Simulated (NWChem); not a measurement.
```tsv
	SMILES	formula	geometry optimised at
A	[Rb][I]	RbI	PBE0/def2-SVP
B	[SiH3][Al]([Cl])[Cl]	AlSiH3Cl2	B3LYP/6-31G* (spherical d)
C	[SeH][SiH3]	SiH4Se	PBE0/def2-SVP
D	[GaH2][AsH2]	GaAsH4	PBE-D3(BJ)/def2-SVP
```

**Question.** Rank by dipole moment, lowest first, as NWChem gives it at LDA (Slater exchange, PW92)/def2-SVP; def2 core potentials past Kr.

**Answer.** D (0.49 D), C (0.94 D), B (1.47 D), A (11.17 D)
